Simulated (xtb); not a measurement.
xtb input (GFN-FF):

```bash
xtb mol.xyz --gfnff --opt tight --chrg 1 --uhf 0
```
mol.xyz:
```
2

Te    -0.00000000    -0.00000000    -0.55241785
Cl     0.00000000     0.00000000     1.68974872
```

Output:

```
           -------------------------------------------------
          |                Calculation Setup                |
           -------------------------------------------------

          ==================== Thresholds ====================
          CN  :   150.00000
          rep :   500.00000
          disp:  2500.00000
          HB1 :   250.00000
          HB2 :   450.00000

          Pauling EN used:
          Z :17  EN :  3.16
          Z :52  EN :  2.10
          electric field strengths (au): 0.000

           -------------------------------------------------
          |           Force Field Initialization            |
           -------------------------------------------------

          distances ...
          ----------------------------------------
          generating topology and atomic info file ...
          pair mat ...
          computing topology distances matrix with Floyd-Warshall algo ...
          making topology EEQ charges ...
          #fragments for EEQ constrain: 1
          ----------------------------------------
          generating topology and atomic info file ...
          pair mat ...
          computing topology distances matrix with Floyd-Warshall algo ...
          making topology EEQ charges ...
          #fragments for EEQ constrain: 1
          rings ...
          # BATM   0
          # H in HB   0
          doing iterative Hueckel for 1 subsystem(s) ...

  atom   neighbors  erfCN metchar sp-hybrid imet pi  qest     coordinates
    1  Te      1    0.97   0.00         1    0    0   0.613   -0.000000   -0.000000   -1.043918
    2  Cl      1    0.97   0.00         0    0    0   0.387    0.000000    0.000000    3.193162

          #atoms :   2
          #bonds :   1
          #angl  :   0
          #tors  :   0
          #nmol  :   1
          #optfrag :   1
           -------------------------------------------------
          |                   G F N - F F                   |
          |          A general generic force-field          |
          |                  Version 1.0.3                  |
           -------------------------------------------------
          Number of HB bonds (bound hydrogen)     0
          Number of HB bonds (unbound hydrogen)   0
          Number of XB bonds                      0

 E+G (total)                   0 d,  0 h,  0 min,  0.000 sec
 distance/D3 list               ...        0 min,  0.000 sec (  1.477%)
 non bonded repulsion           ...        0 min,  0.000 sec (  8.985%)
 dCN                            ...        0 min,  0.000 sec (  1.969%)
 EEQ energy and q               ...        0 min,  0.000 sec ( 12.148%)
 D3                             ...        0 min,  0.000 sec ( 22.553%)
 EEQ gradient                   ...        0 min,  0.000 sec (  9.757%)
 bonds                          ...        0 min,  0.000 sec ( 16.075%)
 bend and torsion               ...        0 min,  0.000 sec (  0.957%)
 bonded ATM                     ...        0 min,  0.000 sec (  0.782%)
 HB/XB (incl list setup)        ...        0 min,  0.000 sec ( 13.964%)

         :::::::::::::::::::::::::::::::::::::::::::::::::::::
         ::                     SUMMARY                     ::
         :::::::::::::::::::::::::::::::::::::::::::::::::::::
         :: total energy               1.386893165227 Eh    ::
         :: gradient norm              0.041776080623 Eh/a0 ::
         ::.................................................::
         :: bond energy               -0.054032325731 Eh    ::
         :: angle energy               0.000000000000 Eh    ::
         :: torsion energy             0.000000000000 Eh    ::
         :: repulsion energy           0.010640674010 Eh    ::
         :: electrostat energy         1.430901011339 Eh    ::
         :: dispersion energy         -0.000616194391 Eh    ::
         :: HB energy                  0.000000000000 Eh    ::
         :: XB energy                  0.000000000000 Eh    ::
         :: bonded atm energy          0.000000000000 Eh    ::
         :: external energy            0.000000000000 Eh    ::
         :: add. restraining           0.000000000000 Eh    ::
         :: total charge               1.000000000000 e     ::
         :::::::::::::::::::::::::::::::::::::::::::::::::::::

      -----------------------------------------------------------
     |                   =====================                   |
     |                        A N C O P T                        |
     |                   =====================                   |
     |               Approximate Normal Coordinate               |
     |                Rational Function Optimizer                |
      -----------------------------------------------------------
      -----------------------------------------------------------
     |                   =====================                   |
     |                        A N C O P T                        |
     |                   =====================                   |
     |               Approximate Normal Coordinate               |
     |                Rational Function Optimizer                |
      -----------------------------------------------------------

          ...................................................
          :                      SETUP                      :
          :.................................................:
          :   optimization level             tight          :
          :   max. optcycles                   200          :
          :   ANC micro-cycles                  20          :
          :   degrees of freedom                 1          :
          :.................................................:
          :   RF solver                   davidson          :
          :   write xtbopt.log                true          :
          :   linear (good luck)              true          :
          :   energy convergence         0.1000000E-05 Eh   :
          :   grad. convergence          0.8000000E-03 Eh/α :
          :   maxmium RF displ.          1.0000000          :
          :   Hlow (freq-cutoff)         0.1000000E-01      :
          :   Hmax (freq-cutoff)         5.0000000          :
          :   S6 in model hess.         20.0000000          :
          ...................................................

generating ANC from exact Hessian ...
Using GFN-FF Lindh-Hessian
 Shifting diagonal of input Hessian by    0.0000000000000000
 Lowest  eigenvalues of input Hessian
    0.000000    0.000000    0.000000    0.000000    0.000000    0.151009
 Highest eigenvalues
    0.000000    0.000000    0.000000    0.000000    0.000000    0.151009

........................................................................
.............................. CYCLE    1 ..............................
........................................................................
     iter. time                 ...        0 min,  0.000 sec
 * total energy  :     1.3868932 Eh     change        0.0000000E+00 Eh
   gradient norm :     0.0417761 Eh/α   predicted     0.0000000E+00 (   0.00%)
   displ. norm   :     0.2582034 α      lambda       -0.1078672E-01
   maximum displ.:     0.2582034 α      in ANC's #1, #1, #1, ...

........................................................................
.............................. CYCLE    2 ..............................
........................................................................
     iter. time                 ...        0 min,  0.000 sec
 * total energy  :     1.3845833 Eh     change       -0.2309829E-02 Eh
   gradient norm :     0.0173927 Eh/α   predicted    -0.5752933E-02 ( 149.06%)
   displ. norm   :     0.0754667 α      lambda       -0.1312565E-02
   maximum displ.:     0.0754667 α      in ANC's #1, #1, #1, ...

........................................................................
.............................. CYCLE    3 ..............................
........................................................................
     iter. time                 ...        0 min,  0.000 sec
 * total energy  :     1.3837578 Eh     change       -0.8255536E-03 Eh
   gradient norm :     0.0040088 Eh/α   predicted    -0.6600214E-03 ( -20.05%)
   displ. norm   :     0.0225925 α      lambda       -0.9057003E-04
   maximum displ.:     0.0225925 α      in ANC's #1, #1, #1, ...

........................................................................
.............................. CYCLE    4 ..............................
........................................................................
     iter. time                 ...        0 min,  0.000 sec
 * total energy  :     1.3837184 Eh     change       -0.3933800E-04 Eh
   gradient norm :     0.0005725 Eh/α   predicted    -0.4530720E-04 (  15.17%)
   displ. norm   :     0.0042349 α      lambda       -0.1617031E-05
   maximum displ.:     0.0042349 α      in ANC's #1, #1, #1, ...

........................................................................
.............................. CYCLE    5 ..............................
........................................................................
     iter. time                 ...        0 min,  0.000 sec
 * total energy  :     1.3837179 Eh     change       -0.5578633E-06 Eh
   gradient norm :     0.0003074 Eh/α   predicted    -0.8081728E-06 (  44.87%)
   displ. norm   :     0.0014795 α      lambda       -0.3042432E-06
   maximum displ.:     0.0014795 α      in ANC's #1, #1, #1, ...

   *** GEOMETRY OPTIMIZATION CONVERGED AFTER 5 ITERATIONS ***

------------------------------------------------------------------------
 total energy gain   :        -0.0031753 Eh       -1.9925 kcal/mol
 total RMSD          :         0.1162336 a0        0.0615 Å
 total power (kW/mol):        -1.6673387 (step)********** (real)
------------------------------------------------------------------------

 ANCopt (total)                0 d,  0 h,  0 min,  0.000 sec
 optimizer setup                ...        0 min,  0.000 sec ( 13.263%)
 model hessian                  ...        0 min,  0.000 sec (  2.758%)
 ANC generation                 ...        0 min,  0.000 sec ( 13.862%)
 coordinate transformation      ...        0 min,  0.000 sec (  2.738%)
 single point calculation       ...        0 min,  0.000 sec ( 12.941%)
 optimization log               ...        0 min,  0.000 sec ( 12.168%)
 hessian update                 ...        0 min,  0.000 sec (  1.287%)
 rational function              ...        0 min,  0.000 sec ( 16.552%)

================
 final structure:
================
2
 xtb: 6.7.1
Te           0.00000000000000        0.00000000000000       -0.61392602251160
Cl           0.00000000000000        0.00000000000000        1.75125689251160
Note: The following floating-point exceptions are signalling: IEEE_DIVIDE_BY_ZERO IEEE_UNDERFLOW_FLAG IEEE_DENORMAL
normal termination of xtb

 Bond Distances (Angstroems)
 ---------------------------
Te1-Cl2=2.3652       Cl2-Te1=2.3652
 Te Cl Rav=2.3652 sigma=0.0000  Rmin=2.3652  Rmax=2.3652     1

 selected bond angles (degree)
 --------------------

 selected dihedral angles (degree)
 ---------------------------------

           -------------------------------------------------
          |                Final Singlepoint                |
           -------------------------------------------------
         :::::::::::::::::::::::::::::::::::::::::::::::::::::
         ::                     SUMMARY                     ::
         :::::::::::::::::::::::::::::::::::::::::::::::::::::
         :: total energy               1.383717886401 Eh    ::
         :: gradient norm              0.000307400409 Eh/a0 ::
         ::.................................................::
         :: bond energy               -0.049624926331 Eh    ::
         :: angle energy               0.000000000000 Eh    ::
         :: torsion energy             0.000000000000 Eh    ::
         :: repulsion energy           0.005440606729 Eh    ::
         :: electrostat energy         1.428517362621 Eh    ::
         :: dispersion energy         -0.000615156618 Eh    ::
         :: HB energy                  0.000000000000 Eh    ::
         :: XB energy                  0.000000000000 Eh    ::
         :: bonded atm energy          0.000000000000 Eh    ::
         :: external energy            0.000000000000 Eh    ::
         :: add. restraining           0.000000000000 Eh    ::
         :: total charge               1.000000000000 e     ::
         :::::::::::::::::::::::::::::::::::::::::::::::::::::

           -------------------------------------------------
          |                Property Printout                |
           -------------------------------------------------

molecular dipole:
                 x           y           z       tot (Debye)
 q only:        0.000       0.000       0.730       1.857
           -------------------------------------------------
          |                Geometry Summary                 |
           -------------------------------------------------

      molecular mass/u    :      163.0560641
   center of mass at/Å    :        0.0000000       0.0000000      -0.0996693
  moments of inertia/u·Å² :        0.0000000E+00   0.1552052E+03   0.1552052E+03
rotational constants/cm⁻¹ :             Infinity   0.1086152E+00   0.1086152E+00

optimized geometry written to: xtbopt.xyz

           -------------------------------------------------
          | TOTAL ENERGY                1.383717886401 Eh   |
          | GRADIENT NORM               0.000307400409 Eh/α |
           -------------------------------------------------
########################################################################
[WARNING] Runtime exception occurred
-1- gfnff_setup: Could not read topology file.
########################################################################

------------------------------------------------------------------------
------------------------------------------------------------------------
 total:
 SCF:
 ANC optimizer:
```

This is an excited singlet: at this geometry the triplet lies 1.00 eV lower at CCSD(T)/CBS(def2-TZVPPD,def2-QZVPPD).
